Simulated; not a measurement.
Results of a calculation; reference values are marked as such.
Question: The mean radii <r> (bohr) of the occupied orbitals of an atom or ion are listed with their occupations. Level of theory: scalar-relativistic Kohn-Sham, exchange-only B88, spin-polarised, spherical densities, finite nucleus; Fermi nuclear charge, rms radius of each element as measured or else 0.836 A^(1/3) + 0.57 fm (a radial shooting solver on a logarithmic mesh with Libxc functionals).

| orbital | occ. | <r> |
|---|---|---|
| 1s down | 1 | 0.01200 |
| 1s up | 1 | 0.01200 |
| 2s up | 1 | 0.05032 |
| 2s down | 1 | 0.05032 |
| 2p up | 3 | 0.04811 |
| 2p down | 3 | 0.04811 |
| 3s up | 1 | 0.1301 |
| 3s down | 1 | 0.1301 |
| 3p up | 3 | 0.1364 |
| 3p down | 3 | 0.1364 |
| 3d up | 5 | 0.1246 |
| 3d down | 5 | 0.1246 |
| 4s up | 1 | 0.2794 |
| 4s down | 1 | 0.2794 |
| 4p up | 3 | 0.3047 |
| 4p down | 3 | 0.3047 |
| 4d up | 5 | 0.3149 |
| 4d down | 5 | 0.3149 |
| 4f up | 7 | 0.3047 |
| 4f down | 7 | 0.3046 |
| 5s up | 1 | 0.5668 |
| 5s down | 1 | 0.5659 |
| 5p up | 3 | 0.6427 |
| 5p down | 3 | 0.6416 |
| 5d up | 5 | 0.7402 |
| 5d down | 5 | 0.7393 |
| 6s up | 1 | 1.220 |
| 6s down | 1 | 1.228 |
| 6p up | 3 | 1.502 |
| 6p down | 3 | 1.518 |
| 5f up | 7 | 1.020 |
| 5f down | 3 | 1.032 |

Name the element and its charge. Open shells, if any, are filled with parallel spins first.

Answer: Z = 100, fermium, charge +4: Fm4+ in [Rn] 5f10. The 1s radius gives Z: for a bare nucleus <r> = (2 gamma + 1)/(2Z) with gamma = sqrt(1 - (Z/c)^2), 0.01184 bohr for Z = 100, and screening makes it slightly larger (0.01200 here). The occupations add up to 96, and the charge is Z minus that.

Timing: the calculation behind this took 0.33 s of wall time on one thread (processor not recorded).
